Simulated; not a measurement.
`C[O][Ga]([NH2])[F]` and `COB(N)F` differ in one element.

PBE0-D4/def2-TZVP geometries, multiplicity 1. Each molecule was computed in one conformer, which needn't be the lowest.

Scalar relativity is left out up to krypton.

```csv
property,`C[O][Ga]([NH2])[F]`
HOMO energy (B3LYP/def2-TZVPP) / eV,-7.49
HOMO energy (PBE0/def2-TZVPP) / eV,-7.73
LUMO energy (ωB97M-V/def2-TZVPP) / eV,1.10
HOMO energy (ωB97M-V/def2-TZVPP) / eV,-10.12
HOMO energy (PBE/def2-TZVPP) / eV,-6.23
HOMO–LUMO gap (ωB97M-V/def2-TZVPP) / eV,11.22
```

(1) Give the same properties after the change, and the shifts. (Estimate.)

Answers

(1) The program gave:
```
                               property  `COB(N)F`  shift
    HOMO energy (B3LYP/def2-TZVPP) / eV      -7.43   0.06
     HOMO energy (PBE0/def2-TZVPP) / eV      -7.67   0.06
  LUMO energy (ωB97M-V/def2-TZVPP) / eV       2.19   1.09
  HOMO energy (ωB97M-V/def2-TZVPP) / eV     -10.05   0.07
      HOMO energy (PBE/def2-TZVPP) / eV      -6.17   0.06
HOMO–LUMO gap (ωB97M-V/def2-TZVPP) / eV      12.24   1.02
```

With PBE0 the HOMO rises by 0.06 eV and the LUMO rises by 1.59 eV, so the gap widens by about 1.53 eV. PBE moves the HOMO by 0.06 eV and ωB97M-V by 0.07 eV.

B3LYP here is the variant with VWN-RPA as its local correlation; programs differ in this.

Positive LUMOs are unbound, so they and the gaps depend on the basis.

Wall times of runs on species here (10 atoms): PBE0-D4/def2-TZVPP single point (2 runs), 4 to 4.3 s each on 2 threads; wB97M-V/def2-TZVPP single point (2 runs), 14 s each on 2 threads; PBE0-D4/def2-TZVP relaxation (2 runs), 15 to 27 s each on one NVIDIA H100 GPU, with 2 threads. The processor was AMD EPYC 7R13. The hosts and some GPUs were shared, so the times are rough. The program was a development build.
